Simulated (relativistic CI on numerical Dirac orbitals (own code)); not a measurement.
## One change at a time: Es LXXXI

Base calculation: Dirac-Coulomb-Breit CI, orbitals from a KLI potential per configuration, QED by a radiative potential, unscaled Slater integrals.

Configuration list (outside the closed core [Ne]): 3s2 3p6 3d, 3s2 3p5 3d2, 3s 3p6 3d2, 3s2 3p6 4s, 3s2 3p6 4p, 3s2 3p6 4d, 3s2 3p5 3d 4s, 3s2 3p6 4f, 3s2 3p5 3d 4p, 3p6 3d3, 3p5 3d4, 3p5 3d3 4s. Double excitations out of closed p, d and f shells are left out; levels of such configurations are missing from the list, as are those of other unlisted configurations, and high levels can miss mixing partners. These lack a partner that the ground configuration has and come out too high: 3s2 3p5 3d 4p.

The lowest level and the first level of each name with at least 55 % of one term (blank where a level has no safe partner in the second run):

| Level | Base (eV) | Shift (eV) |
| --- | --- | --- |
| 3s2 3p6 3d 2D_3/2 | 0.00 | 0.00 |
| 3s2 3p6 3d 2D_5/2 | 298.28 | 0.00 |
| 3s2 3p5 3d2 4D°_1/2 | 380.78 | +3.02 |
| 3s2 3p5 3d2 4G°_9/2 | 666.85 | +2.89 |
| 3s2 3p5 3d2 2H°_11/2 | 681.92 | +1.14 |
| 3s2 3p5 3d2 2G°_9/2 | 708.36 | -1.26 |
| 3s2 3p5 3d2 2F°_5/2 | 745.47 | -4.86 |
| 3s2 3p5 3d2 2P°_1/2 | 753.72 | -5.68 |
| 3s2 3p5 3d2 4G°_11/2 | 963.31 | +2.29 |
| 3s2 3p5 3d2 2H°_9/2 | 2156.88 | +0.25 |
| 3s 3p6 3d2 4F_3/2 | 2207.08 | +1.85 |
| 3s 3p6 3d2 4F_7/2 | 2500.08 | +2.17 |
| 3s 3p6 3d2 4P_3/2 | 2515.79 | +0.77 |
| 3s 3p6 3d2 2G_9/2 | 2523.63 | -0.40 |

At this charge energies of transitions that change n are usually good to better than 1 %, and those within a shell (Δn = 0) to a few per cent.

(1) One thing was changed in a second run, which moved the levels as shown. Which?
A. valence Slater integrals scaled by 0.9
B. Breit term removed
C. QED terms removed
D. non-relativistic limit
E. configuration mixing switched off

Results:

(1) A. Valence Slater integrals scaled by 0.9. Scaling acts on the splittings between terms and on the mixing, and leaves the fine structure of pure LS terms nearly alone; in jj coupling it moves the levels of one term differently.

LS names give the leading component of a level, which can be under half, so a name can repeat, a term be missing and a line seem to break the LS rules.

Time and hardware: of two timed runs behind this, the shorter took 0.62 s of wall time and the longer 0.64 s, on one thread of Intel Xeon Platinum 8375C (Ice Lake). The hosts were shared with other jobs.
